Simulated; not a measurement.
Reaction (substitution at a C–Si bond): `C#C[Si](F)(F)C#C` + `C[SiH2]BS` → `C#CSB[SiH2]C` + `C#C[SiH](F)F`

Isolated molecules relaxed with PBE0-D4/def2-TZVP; ΔE leaves out vibrations. CBS: MP2 limit from def2 TZ/QZ plus the TZ coupled-cluster correction, frozen cores. DFT in def2-TZVPP. B3LYP here is the variant with VWN-RPA as its local correlation; programs differ in this. HSE06 is defined as in plane-wave codes. Each species was taken in one conformer, which may not be the lowest.

CCSD(T)/CBS gives +116.3 kJ/mol.

Problem. Another level gave +100.3 kJ/mol. Which?
A. HF/def2-TZVPP
B. HSE06-D4/def2-TZVPP
C. B3LYP-D4/def2-TZVPP
D. r2SCAN-D4/def2-TZVPP

Solution. D. r2SCAN-D4 100.3, HF/def2-TZVPP 187.7, B3LYP-D4 123.3, HSE06-D4 95.4 kJ/mol.

Largest T1 diagnostic among the species: 0.014.

From r2SCAN to r2SCAN0 (25 % exact exchange), in def2-TZVPP and without D4, ΔE moves by +4.0 kJ/mol. The D4 term adds −9.3 kJ/mol with B3LYP and −4.9 kJ/mol with PBE0; it sums over pairs of atoms, weighted by their polarisabilities, and B3LYP, whose exchange is more repulsive, gets the larger term. Leaving LDA and LC-ωPBE aside and taking each functional with its dispersion term where it has one, the values, not all of them listed here, spread over 53.6 kJ/mol, from revPBE-D4 to BHLYP-D4. LDA lies −25.6 kJ/mol from PBE without D4.

CCSD(T)/CBS has its own doubt, a few kJ/mol and more with outer-core shells, so smaller differences from it don't rank the levels.

Wall times of runs on species here (7 to 13 atoms): revPBE-D4/def2-TZVPP single point (4 runs), 1.7 to 3.7 s each; PBE0-D4/def2-TZVPP single point (4 runs), 2.5 to 6 s each; r2SCAN-D4/def2-TZVPP single point (4 runs), 3.7 to 7 s each; CCSD(T)/def2-TZVPP single point (4 runs), 29 s to 9.4 min each. They ran on 2 to 4 threads of various AMD EPYC, Arm Neoverse and Intel Xeon processors (where recorded). Some hosts were shared with other jobs. The program was a development build.
